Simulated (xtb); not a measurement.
Ge(Me)(SH)3 (CH₆GeS₃), SMILES [CH3][Ge]([SH])([SH])[SH]. All values are semi-empirical tight-binding results from xtb (GFN2-xTB unless named), good for trends rather than for accurate numbers. Geometry: GFN2-xTB. The values are those of a single conformer.

For metal compounds this method's bond lengths and energies can be far off.

Q: Estimate the properties. (The exact figures need the calculation; the answer reports its results.)

A: 
- orbital gap = 3.33 eV
- zero-point energy = 38.2 kcal/mol
- G − E(el) at 298.15 K (modified RRHO) = 14.3 kcal/mol
